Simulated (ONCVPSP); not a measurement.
## Cutoff test, Th, ONCV

ONCVPSP 4.0.1 input, shortened (lines: element, Z, core and valence counts, functional; n l f; lmax; l rc ep ncon nbas qcut; lloc lpopt rc5 dvloc0; l nproj debl; icmod fcfact rcfact), PW91, fully relativistic:

```
  Th 90.00   13    4  -109134      upf
    1    0    2.00
    2    0    2.00
    2    1    6.00
    3    0    2.00
    3    1    6.00
    3    2   10.00
    4    0    2.00
    4    1    6.00
    4    2   10.00
    4    3   14.00
    5    0    2.00
    5    1    6.00
    5    2   10.00
    6    0    2.00
    6    1    6.00
    6    2    3.00
    7    0    1.00
    3
    0    2.55    0.00    3    6    3.80
    1    1.95    0.00    4    9    4.20
    2    2.90    0.00    3    7    3.30
    3    2.50    0.20    4    9    4.10
    4    5    1.40    2.00
    0    3    0.90
    1    2    3.20
    2    1    1.70
    3    1    3.30
    0    0.00    0.00
```

Open shells are filled in proportion to 2j + 1.

In the f channel the program set the typed energies aside and used -0.091 Ha (j = l + 1/2; the other j can differ).

Problem. For each optimised wave give the share of its norm inside rc, the residual kinetic energy above qcut (Ha) and the cutoffs (Ha) for errors of 10, 1, 0.1 and 0.01 mHa per electron.

Solution.

```tsv
wave	norm inside rc	residual KE	10 mHa	1 mHa	0.1 mHa	0.01 mHa
6s	0.967	6.1e-05	2.1	5.0	7.2	17.9
7s	0.096	1.3e-04	1.9	5.4	7.7	19.0
s projector 3	0.180	7.9e-04	4.5	7.0	12.4	21.6
6p j=3/2	0.539	3.0e-03	6.9	17.2	66.0	76.3
p projector 2 j=3/2	0.102	1.6e-02	9.4	20.4	53.7	80.8
6p j=1/2	0.692	3.6e-03	5.4	27.3	68.8	85.4
p projector 2 j=1/2	0.117	1.7e-02	9.7	31.6	80.7	92.4
6d j=5/2	0.443	2.8e-05	2.9	4.0	5.1	6.2
6d j=3/2	0.498	7.4e-05	3.2	4.4	5.5	10.8
f projector 1 j=7/2	0.864	1.0e-01	40.0	55.8	71.1	not reached
f projector 1 j=5/2	0.880	1.1e-01	44.2	56.0	71.6	not reached
```

The occupied waves need 27 Ha and 69 Ha for 1 and 0.1 mHa. Note: no bound ghost flagged; GHOST(+) flagged for s at 23.0 eV, p3/2 at 91.4 eV, p1/2 at 124.3 eV.

Run time: the ONCVPSP run behind this took 5.7 s (wall time) on one thread (processor not recorded).
